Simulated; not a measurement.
Harmonic frequencies (cm⁻¹) at PBE0-D4/def2-TZVP from the program: 63, 90, 114, 310, 698, 723, 765, 866, 950, 953, 960, 1418, 2251, 2264, 2266.

Each molecule was computed in one conformer, which needn't be the lowest.

Question: Which molecule is it?
A. `[SiH3]O[B]Cl`•
B. `[NH][SiH](O)F`•
C. `[SiH2][SiH2]Cl`•
D. `[CH3][Ga][OH]`•

Answer: A.

Wall times of runs on species here: PBE0-D4/def2-TZVP vibrational analysis (4 runs), 1.7 to 3.8 min each. They ran on 2 threads (processor not recorded). Development build of the program.
